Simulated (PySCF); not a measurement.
These are PySCF 2.14.0 with TPSSh-D3(BJ)/def2-TZVP // CAM-B3LYP-D3(BJ)/def2-TZVP values and carry that method's errors. Isolated molecules, 0 K electronic values unless said otherwise. 

Reference species (SMILES): `N[Si](N)N` (neutral, multiplicity 2).

```
Property       Result
-------------  ------
dipole moment  0.13 D
```

Changed species: `N[SiH]N` (radical fragment; the reference has radical fragment).

Give the shifts of the dipole moment.

the dipole moment rises by 1.20 D, to 1.33 D.
